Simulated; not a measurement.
`C[O][In]([SH])[Cl]` → `C[O][In][Cl]`• + `[SH]`•  (homolysis of the In–S bond)

Program: an electronic-structure code. Geometries: PBE0-D4/def2-TZVP. ΔE: electronic, gas phase. CBS: MP2 limit from def2 TZ/QZ plus the TZ coupled-cluster correction, frozen cores. This one scheme is used for every species. DFT in def2-TZVPP. B3LYP here is the variant with VWN-RPA as its local correlation; programs differ in this. HSE06 is defined as in plane-wave codes. No spin–orbit coupling; open shells (•) take unrestricted orbitals. def2 core potentials past Kr. For In outer-core shells are correlated without core-valence functions, which leaves a few kJ/mol of doubt a bond. One conformer a species, not always the lowest.

`C[O][In]([SH])[Cl]`:

```xyz
9

C     1.662    0.149   -0.341
O     0.506    0.454    0.403
In   -1.257   -0.310   -0.006
S    -3.145    0.201    1.299
Cl   -1.326   -1.713   -1.850
H     2.141    1.081   -0.664
H     2.375   -0.402    0.283
H     1.465   -0.453   -1.236
H    -2.422    0.993    2.112
```

`C[O][In][Cl]`•:

```xyz
7

C     0.166    0.839    0.788
O    -0.389   -0.258    0.119
In    0.296   -1.089   -1.581
Cl   -0.981   -2.932   -2.316
H    -0.452    1.034    1.673
H     1.190    0.653    1.136
H     0.169    1.753    0.181
```

`[SH]`•:

```xyz
2

S     0.600    0.303   -0.032
H    -0.600   -0.303    0.032
```

```json
{"level": "PBE-D4", "ΔE (kJ/mol)": "288.0", "difference from CCSD(T)/CBS": "-28.7"}
{"level": "B3LYP-D4", "ΔE (kJ/mol)": "273.9", "difference from CCSD(T)/CBS": "-42.8"}
{"level": "r2SCANh-D4", "ΔE (kJ/mol)": "287.5", "difference from CCSD(T)/CBS": "-29.2"}
{"level": "HSE06-D4", "ΔE (kJ/mol)": "295.2", "difference from CCSD(T)/CBS": "-21.5"}
{"level": "CAM-B3LYP-D4", "ΔE (kJ/mol)": "286.2", "difference from CCSD(T)/CBS": "-30.5"}
{"level": "ωB97X-V", "ΔE (kJ/mol)": "310.3", "difference from CCSD(T)/CBS": "-6.4"}
{"level": "ωB97M-V", "ΔE (kJ/mol)": "307.7", "difference from CCSD(T)/CBS": "-9.0"}
{"level": "PBE-QIDH", "ΔE (kJ/mol)": "309.4", "difference from CCSD(T)/CBS": "-7.3"}
{"level": "BLYP", "ΔE (kJ/mol)": "247.6", "difference from CCSD(T)/CBS": "-69.1"}
{"level": "r2SCAN", "ΔE (kJ/mol)": "284.7", "difference from CCSD(T)/CBS": "-32.0"}
{"level": "r2SCAN0", "ΔE (kJ/mol)": "286.2", "difference from CCSD(T)/CBS": "-30.5"}
{"level": "HSE06", "ΔE (kJ/mol)": "289.3", "difference from CCSD(T)/CBS": "-27.4"}
{"level": "CAM-B3LYP", "ΔE (kJ/mol)": "279.7", "difference from CCSD(T)/CBS": "-37.0"}
{"level": "RPA@PBE/def2-TZVPP", "ΔE (kJ/mol)": "273.5", "difference from CCSD(T)/CBS": "-43.2"}
{"level": "CCSD(T)/def2-TZVPP", "ΔE (kJ/mol)": "301.2", "difference from CCSD(T)/CBS": "-15.5"}
{"level": "CCSD/CBS(def2)", "ΔE (kJ/mol)": "307.0", "difference from CCSD(T)/CBS": "-9.7"}
{"level": "CCSD(T)/CBS", "ΔE (kJ/mol)": "316.7", "difference from CCSD(T)/CBS": "0"}
```

Largest T1 diagnostic among the species: 0.021.

At CCSD(T), def2-SVP lies −33.2 kJ/mol from the extrapolated value and def2-TZVPP −15.5 kJ/mol: correlation converges slowly with the basis, and small sets miss more of it in the bonded molecule than in its fragments. Leaving LDA and LC-ωPBE aside and taking each functional with its dispersion term where it has one, the values, not all of them listed here, spread over 49.7 kJ/mol, from BLYP-D4 to ωB97X-V. LDA lies +58.4 kJ/mol from PBE without D4, its usual overbinding. From PBE to PBE0 (25 % exact exchange), in def2-TZVPP and without D4, ΔE moves by +8.1 kJ/mol.

CCSD(T)/CBS has its own doubt, a few kJ/mol and more with outer-core shells, so smaller differences from it don't rank the levels.

Wall times of runs on species here (2 to 9 atoms): BLYP-D4/def2-TZVPP single point (3 runs), 0.81 to 2.4 s each; PBE0-D4/def2-TZVPP single point (3 runs), 1 to 3.9 s each; B3LYP-D4/def2-TZVPP single point (3 runs), 0.86 to 6 s each; B97M-V/def2-TZVPP single point (3 runs), 2.4 to 12 s each; wB97M-V/def2-TZVPP single point (3 runs), 2.2 to 14 s each; CCSD(T)/def2-TZVPP single point (3 runs), 1.4 s to 4.4 min each. They ran on 2 to 4 threads of various AMD EPYC, Arm Neoverse and Intel Xeon processors. The hosts were shared, and the program was a development build.
